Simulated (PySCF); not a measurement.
**Spin states and ions at one geometry of ThOSe**

PySCF 2.14.0, RKS PBE, Th Stuttgart RSC 1997 with ECP60, O def2-SVP, Se def2-SVP; non-relativistic Hamiltonian with scalar-relativistic core potentials where named; density fitting; no spin-orbit coupling; singlets restricted, open shells unrestricted. The geometry is relaxed for charge 0, singlet, vacuum:

```xyz
3

Th   -0.6653   -0.0018    0.6355
O     0.5976    0.0016    2.0163
Se    0.3237    0.0009   -1.7684
```

Energies count from the relaxed state; an electron taken off or put on is at rest in vacuum. Charges and spins are Mulliken's.

Problem. Order these states by energy, lowest first.
A. charge +1, doublet, vacuum
B. charge 0, singlet, vacuum
C. charge 0, triplet, vacuum
D. charge -1, doublet, vacuum

Solution. D (-1.41 eV), B (0.00 eV), C (1.70 eV), A (7.82 eV).

Problem. How do charge and spin on the first atom follow?

Solution. 
```json
{"state": "charge 0, singlet, vacuum", "spin squared": "0.00", "charge on Th1 (e)": "0.62", "spin on Th1 (e)": "0.00", "dipole about the centre of mass (D)": "7.10"}
{"state": "charge 0, triplet, vacuum", "spin squared": "2.00", "charge on Th1 (e)": "0.45", "spin on Th1 (e)": "1.10", "dipole about the centre of mass (D)": "3.37"}
{"state": "charge +1, doublet, vacuum", "spin squared": "0.75", "charge on Th1 (e)": "1.18", "spin on Th1 (e)": "0.06", "dipole about the centre of mass (D)": "5.35"}
{"state": "charge -1, doublet, vacuum", "spin squared": "0.75", "charge on Th1 (e)": "-0.16", "spin on Th1 (e)": "1.03", "dipole about the centre of mass (D)": "3.85"}
```

With an electron taken off (doublet) the charges change, summed by element, by Th +0.56 e, O +0.08 e, Se +0.36 e. The vertical ionisation energy is 7.82 eV, against −ε(HOMO) = 4.85 eV of the relaxed state. The level lies 3.0 eV too high, as is usual for semilocal functionals and global hybrids, which keep a self-interaction error.

With an electron put on (doublet) the charges change, summed by element, by Th -0.78 e, O -0.04 e, Se -0.18 e. The vertical electron affinity is 1.41 eV, against −ε(LUMO) = 3.36 eV of the relaxed state. The basis has no diffuse functions, which an added electron needs. The added electron's level lies above zero.

Open shells may have lower solutions than those found. Hard to converge, so the more doubtful: charge 0, triplet, vacuum.

Timing: 6 timed runs behind this (inputs of 3 atoms) took 3.1 s to 2 min of wall time each (median 29 s), on 4 threads of Arm Neoverse V2. The hosts were shared with other jobs.
